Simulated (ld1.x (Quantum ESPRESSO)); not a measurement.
**Pseudopotential generation for neodymium (Nd): TM, LDA (PZ), scalar-relativistic.**

| Property | Result |
| --- | --- |
| Element | neodymium |
| Generator | ld1.x (Quantum ESPRESSO) 7.5 |
| Type | norm-conserving Troullier–Martins (Kleinman–Bylander form) |
| Functional | LDA (PZ) |
| Relativity | scalar-relativistic |
| Frozen core | [Kr] 4d10 |
| Valence charge | 14 |
| Reference configuration | 4f4 5s2 5p6 5d0 6s2 6p0 |
| Partial waves | 5s (bound): rc 1.80 bohr; 5p (bound): rc 2.00 bohr; 5d (bound, empty): rc 2.45 bohr; 4f (bound): rc 1.05 bohr |
| Local potential | all-electron potential smoothed inside 1.05 bohr (lloc = -1) |
| Core correction | Bessel-smoothed model core inside 0.90 bohr |

Occupied shells without a wave of their own: 6s. They enter only through the test configuration that unscreens the potential, and ld1.x also counts them in the model core charge.

(1) Does this generation succeed?

Answers

(1) No. ld1.x (Quantum ESPRESSO) 7.5 stopped with "run_pseudo: Errors in PS-KS equation": the pseudo-atom solver did not find the valence states with the expected number of nodes, which is the usual sign of a ghost state. Before that it printed "Warning: n=2, l=0 expected 1 nodes, found 2".

The calculation behind this lasted 1.1 s of wall time on one thread (processor not recorded).
